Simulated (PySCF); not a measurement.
Compound: CH₇BClPSi.
SMILES with atom numbers: `[BH2:1][CH2:2][Si@H:3]([PH2:4])[Cl:5]` (hydrogens: H6, H7 on B1; H8, H9 on C2; H10 on Si3; H11, H12 on P4)

Method used: PBE0-D3(BJ)/def2-SVP geometry optimisation, gas phase (PySCF 2.14.0).

(1) Give the optimised bond lengths and angles.

## Answers

(1) 
| bond | length (bohr) | order |
| --- | --- | --- |
| B1–C2 | 2.915 | single |
| C2–Si3 | 3.563 | single |
| Si3–P4 | 4.259 | single |
| Si3–Cl5 | 3.925 | single |
| B1–H6, B1–H7 | 2.287 | single |
| C2–H8 | 2.083 | single |
| C2–H9 | 2.084 | single |
| Si3–H10 | 2.815 | single |
| P4–H11, P4–H12 | 2.703 | single |

Bonds in one row agree within 0.02 bohr and their mean is given. Orders are formal, as drawn. A selection of angles:
| angle | degrees |
| --- | --- |
| C2–B1–H6 | 120.8 |
| H6–B1–H7 | 118.5 |
| B1–C2–Si3 | 108.6 |
| B1–C2–H8 | 114.1 |
| B1–C2–H9 | 114.3 |
| Si3–C2–H8 | 103.9 |
| Si3–C2–H9 | 104.0 |
| H8–C2–H9 | 110.8 |
| C2–Si3–P4 | 109.9 |
| C2–Si3–Cl5 | 108.0 |
| C2–Si3–H10 | 110.9 |
| P4–Si3–Cl5 | 106.8 |
| P4–Si3–H10 | 114.1 |
| Cl5–Si3–H10 | 106.8 |
| Si3–P4–H11 | 93.3 |
| Si3–P4–H12 | 92.4 |
| H11–P4–H12 | 93.8 |

Dihedral angles: B1–C2–Si3–P4 -62° (synclinal).

Si3 (chlorine-bound silicon) is distorted tetrahedral (angles from 106.8° to 114.1°). B1 (three-coordinate boron) is planar (angles 120.8°, 120.5° and 118.5°, sum 359.9°, 0.03 Å off the plane of its three neighbours). P4 (three-coordinate phosphorus) is pyramidal (angles 93.8°, 93.3° and 92.4°, sum 279.4°, 0.87 Å off the plane of its three neighbours).

Point group: C1 (no symmetry element, even within 0.4 Å). Stationary, but not proved a minimum. One conformer, not necessarily the lowest (H–B1–C2–Si3 -88° and 88°, B1–C2–Si3–P4 -62°, C2–Si3–P4–H 173° and 79°).

The PBE0-D3(BJ)/def2-SVP geometry optimisation behind this (12 atoms in its input) took 60 s (wall time) on one thread of Arm Neoverse V2, with a peak memory of 0.52 GiB. The host was shared with other jobs.
